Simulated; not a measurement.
Reactions of C2H5FSi, SMILES `CC[Si]F`.

Isolated molecules relaxed with PBE0-D4/def2-TZVP; ΔE leaves out vibrations. CCSD(T)/CBS is the MP2 limit (def2-TZVPP, def2-QZVPP) plus CCSD(T) − MP2 in def2-TZVPP, frozen cores. This one scheme is used for every species, atoms too. Open shells (•) are unrestricted, without spin–orbit coupling. Spin–orbit coupling would lower the free atoms: a little for C, F, Si. For Br outer-core shells are correlated without core-valence functions, so the limit isn't a true one: a few kJ/mol of doubt a bond, and 10 to 20 or more in all where bonds break to atoms. Scalar relativity is left out up to krypton. One conformer a species, not always the lowest.

Order these by ΔE at CCSD(T)/CBS, lowest first. (Estimate.)
A. `CC[Si]F` + NH₃ → `CC[Si]N` + H–F
B. `CC[Si]F` → `F[SiH]1CC1`
C. `CC[Si]F` + `C=CS` → `C=CSCC` + `F[SiH]`
D. `CC[Si]F` + H₂O → `O[Si]F` + `CC`
E. `CC[Si]F` + CH₄ → `CC[Si]C` + H–F
F. `CC[Si]F` + HBr → `F[Si]Br` + `CC`
G. `CC[Si]F` → 2 C• + F• + 5 H• + Si•

D (-171.9 kJ/mol), F (-154.5 kJ/mol), B (-10.2 kJ/mol), C (+38.4 kJ/mol), A (+48.2 kJ/mol), E (+177.3 kJ/mol), G (+3428.4 kJ/mol).

Largest T1 diagnostic: 0.015, for `F[SiH]`.

Wall-clock times of runs on species here: MP2/def2-QZVPP single point (5 runs), 14 to 43 s each. They ran on 2 threads of AMD EPYC 7R13 or Intel Xeon Platinum 8259CL (where recorded), plus one NVIDIA H100 GPU for one of the runs. Some shared hosts and GPUs; development build.
